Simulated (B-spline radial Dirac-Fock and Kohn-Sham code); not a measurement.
**Scattering functions of Pa²¹⁺**

System: protactinium as Pa²¹⁺, 1s2 2s2 2p6 3s2 3p6 3d10 4s2 4p6 4d10 4f14 5s2 5p6 5d2.

Input file task.json (cfg lists n, l and occupation; rrms is the nuclear radius in fm):

```json
{"items": [{
  "Z": 91,
  "q": 21,
  "cfg": [[1, 0, 2], [2, 0, 2], [2, 1, 6], [3, 0, 2], [3, 1, 6], [3, 2, 10], [4, 0, 2], [4, 1, 6], [4, 2, 10], [4, 3, 14], [5, 0, 2], [5, 1, 6], [5, 2, 2]],
  "A": 231,
  "rrms": 5.6995,
  "do": ["scatter"],
  "s": [0.0, 0.09, 0.11, 0.14, 0.17, 0.21, 0.25, 0.31, 0.38, 0.47, 0.58, 0.71, 0.87, 1.08, 1.32, 1.63, 2.0, 2.46, 3.03, 3.73, 4.58, 5.64, 6.93],
  "pz": [0, 0.1, 0.14, 0.2, 0.29, 0.41, 0.58, 0.82, 1.2, 1.6, 2.3, 3.3, 4.7, 6.7, 9.5, 13.0, 19.0, 27.0, 39.0, 55.0, 78.0],
  "hv_scatter": [1000, 5000, 8047.8, 10000, 17479.3, 200000, 500000, 1000000]
}]}
```

Launch: `python xray_run.py task.json out`

The computed values come from a radial finite-basis atomic code: Dirac-Fock orbitals of the configuration average with a finite nucleus. f₀ is the Fourier transform of the spherical electron density, S the Waller-Hartree incoherent function, and s = sin θ/λ.

| s (Å⁻¹) | f₀ | S |
| --- | --- | --- |
| 0 | 70.000 | 0.000 |
| 0.09 | 69.355 | 0.550 |
| 0.11 | 69.041 | 0.815 |
| 0.14 | 68.460 | 1.297 |
| 0.17 | 67.754 | 1.872 |
| 0.21 | 66.633 | 2.762 |
| 0.25 | 65.327 | 3.765 |
| 0.31 | 63.079 | 5.415 |
| 0.38 | 60.128 | 7.458 |
| 0.47 | 56.042 | 10.126 |
| 0.58 | 50.967 | 13.321 |
| 0.71 | 45.307 | 16.926 |
| 0.87 | 39.236 | 21.015 |
| 1.08 | 32.805 | 25.618 |
| 1.32 | 27.115 | 29.948 |
| 1.63 | 21.665 | 34.741 |
| 2 | 17.399 | 39.777 |
| 2.46 | 14.378 | 45.148 |
| 3.03 | 11.998 | 50.250 |
| 3.73 | 9.462 | 54.500 |
| 4.58 | 7.041 | 57.968 |
| 5.64 | 5.385 | 60.967 |
| 6.93 | 4.450 | 63.432 |

f₀ starts at the number of electrons, 70, and has fallen to half at s ≈ 1.01 Å⁻¹. The sum of ⟨r²⟩ over the electrons is 10.91 bohr².
